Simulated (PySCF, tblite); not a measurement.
Isomers of C7H18N2, one GFN2-xTB conformer each. Single-point energies are computed at PBE0/pcSseg-1 (PySCF, gas phase, no added dispersion term), electronic only.

```tsv
SMILES	GFN2-xTB relative energy (kJ/mol)
CCCN(C)N(C)CC	3.5
CCN(C)N(C)C(C)C	0.4
CCCCN(C)NCC	21.8
CN(C)N(C)C(C)(C)C	0.0
CCCNNC(C)(C)C	23.6
CCCNN(CC)CC	18.7
CCCN(NC)C(C)C	14.0
CCCN(CC)NCC	15.0
CC(C)NNC(C)(C)C	5.8
```

Conformers: `[CH3:1][CH2:2][CH2:3][N:4]([CH3:5])[N:6]([CH3:7])[CH2:8][CH3:9]` with C1–C2–C3–N4 75°, C2–C3–N4–C5 -165°, C3–N4–N6–C7 81°, N4–N6–C8–C9 56°; `[CH3:1][CH2:2][N:3]([CH3:4])[N:5]([CH3:6])[CH:7]([CH3:8])[CH3:9]` with C1–C2–N3–C4 -170°, C2–N3–N5–C6 83°, N3–N5–C7–C8 168°; `[CH3:1][CH2:2][CH2:3][CH2:4][N:5]([CH3:6])[NH:7][CH2:8][CH3:9]` with C1–C2–C3–C4 69°, C2–C3–C4–N5 180°, C3–C4–N5–C6 -83°, C4–N5–N7–C8 78°, N5–N7–C8–C9 -176°; `[CH3:1][N:2]([CH3:3])[N:4]([CH3:5])[C:6]([CH3:7])([CH3:8])[CH3:9]` with C1–N2–N4–C5 89°; `[CH3:1][CH2:2][CH2:3][NH:4][NH:5][C:6]([CH3:7])([CH3:8])[CH3:9]` with C1–C2–C3–N4 -74°, C2–C3–N4–N5 -179°, C3–N4–N5–C6 -105°; `[CH3:1][CH2:2][CH2:3][NH:4][N:5]([CH2:6][CH3:7])[CH2:8][CH3:9]` with C1–C2–C3–N4 180°, C2–C3–N4–N5 -64°, C3–N4–N5–C6 -86°, N4–N5–C6–C7 -71°, N4–N5–C8–C9 -160°; `[CH3:1][CH2:2][CH2:3][N:4]([NH:5][CH3:6])[CH:7]([CH3:8])[CH3:9]` with C1–C2–C3–N4 -178°, C2–C3–N4–N5 -68°, C3–N4–N5–C6 142°, C3–N4–C7–C8 49°; `[CH3:1][CH2:2][CH2:3][N:4]([CH2:5][CH3:6])[NH:7][CH2:8][CH3:9]` with C1–C2–C3–N4 180°, C2–C3–N4–C5 161°, C3–N4–C5–C6 60°, C3–N4–N7–C8 147°, N4–N7–C8–C9 -166°; `[CH3:1][CH:2]([CH3:3])[NH:4][NH:5][C:6]([CH3:7])([CH3:8])[CH3:9]` with C1–C2–N4–N5 -167°, C2–N4–N5–C6 144°.

Question: What does PBE0/pcSseg-1 give for the same structures?

Answer: 
```csv
SMILES,PBE0/pcSseg-1 E (Eh),PBE0/pcSseg-1 (kJ/mol),GFN2-xTB (kJ/mol),point group
CC(C)NNC(C)(C)C,-386.54367,0.0,5.8,C1
CCCNNC(C)(C)C,-386.53572,20.9,23.6,C1
CCCN(CC)NCC,-386.52915,38.1,15.0,C1
CCCN(NC)C(C)C,-386.52785,41.5,14.0,C1
CCCNN(CC)CC,-386.52783,41.6,18.7,C1
CCCCN(C)NCC,-386.52272,55.0,21.8,C1
CCN(C)N(C)C(C)C,-386.52081,60.0,0.4,C1
CCCN(C)N(C)CC,-386.52062,60.5,3.5,C1
CN(C)N(C)C(C)(C)C,-386.51720,69.5,0.0,C1
```

GFN2-xTB puts CN(C)N(C)C(C)(C)C lowest instead; measured from each level's own lowest isomer, the values differ by up to 69.5 kJ/mol (CN(C)N(C)C(C)(C)C: 0.0 against 69.5). As drawn, the lowest has an N–H bond, which the highest lacks. Neighbours about 10 kJ/mol apart or less (CCCN(CC)NCC and CCCN(NC)C(C)C; CCCN(NC)C(C)C and CCCNN(CC)CC; CCCCN(C)NCC and CCN(C)N(C)C(C)C; CCN(C)N(C)C(C)C and CCCN(C)N(C)CC; others) can change places with a better method, another conformer or zero-point energy.

Question: Which frontier levels, dipoles and rotational constants go with these structures?

Answer: 
```json
{"SMILES": "CC(C)NNC(C)(C)C", "HOMO (eV, PBE0/pcSseg-1)": "-6.52", "LUMO (eV)": "1.22", "dipole (D)": "1.29", "A, B, C (MHz)": "2863, 826.9, 770.4"}
{"SMILES": "CCCNNC(C)(C)C", "HOMO (eV, PBE0/pcSseg-1)": "-6.08", "LUMO (eV)": "1.13", "dipole (D)": "1.26", "A, B, C (MHz)": "3022, 769.4, 738.0"}
{"SMILES": "CCCN(CC)NCC", "HOMO (eV, PBE0/pcSseg-1)": "-6.13", "LUMO (eV)": "1.26", "dipole (D)": "1.37", "A, B, C (MHz)": "1530, 1078, 695.3"}
{"SMILES": "CCCN(NC)C(C)C", "HOMO (eV, PBE0/pcSseg-1)": "-6.15", "LUMO (eV)": "1.33", "dipole (D)": "1.42", "A, B, C (MHz)": "1770, 1072, 820.2"}
{"SMILES": "CCCNN(CC)CC", "HOMO (eV, PBE0/pcSseg-1)": "-6.13", "LUMO (eV)": "1.28", "dipole (D)": "1.30", "A, B, C (MHz)": "2269, 866.3, 720.7"}
{"SMILES": "CCCCN(C)NCC", "HOMO (eV, PBE0/pcSseg-1)": "-5.88", "LUMO (eV)": "1.41", "dipole (D)": "1.35", "A, B, C (MHz)": "2639, 694.4, 587.9"}
{"SMILES": "CCN(C)N(C)C(C)C", "HOMO (eV, PBE0/pcSseg-1)": "-6.09", "LUMO (eV)": "1.40", "dipole (D)": "1.09", "A, B, C (MHz)": "1997, 1203, 1091"}
{"SMILES": "CCCN(C)N(C)CC", "HOMO (eV, PBE0/pcSseg-1)": "-6.10", "LUMO (eV)": "1.42", "dipole (D)": "1.23", "A, B, C (MHz)": "1846, 1251, 1007"}
{"SMILES": "CN(C)N(C)C(C)(C)C", "HOMO (eV, PBE0/pcSseg-1)": "-5.85", "LUMO (eV)": "1.31", "dipole (D)": "0.91", "A, B, C (MHz)": "2241, 1218, 1166"}
```

Question: What happens when harmonic zero-point energies from GFN2-xTB frequencies are added?

Answer: 
```
           SMILES  ZPE (kJ/mol)  electronic (kJ/mol)  with ZPE (kJ/mol)
  CC(C)NNC(C)(C)C         644.2                  0.0                0.0
    CCCNNC(C)(C)C         646.0                 20.9               22.6
      CCCN(CC)NCC         645.6                 38.1               39.6
    CCCN(NC)C(C)C         644.9                 41.5               42.2
      CCCNN(CC)CC         646.1                 41.6               43.5
      CCCCN(C)NCC         646.4                 55.0               57.2
  CCN(C)N(C)C(C)C         642.8                 60.0               58.6
    CCCN(C)N(C)CC         644.2                 60.5               60.4
CN(C)N(C)C(C)(C)C         641.9                 69.5               67.2
```

The zero-point energies span 4.5 kJ/mol. The order is unchanged.

Wall time of the runs with 27 atoms in the input, where recorded: PBE0/pcSseg-1 NMR shielding in PySCF (9 runs), 57 s to 3.5 min each. They ran on one thread of Intel Xeon Platinum 8488C (where recorded). Each time covers all that its run computed. Some hosts were shared with other jobs, which can slow a run.
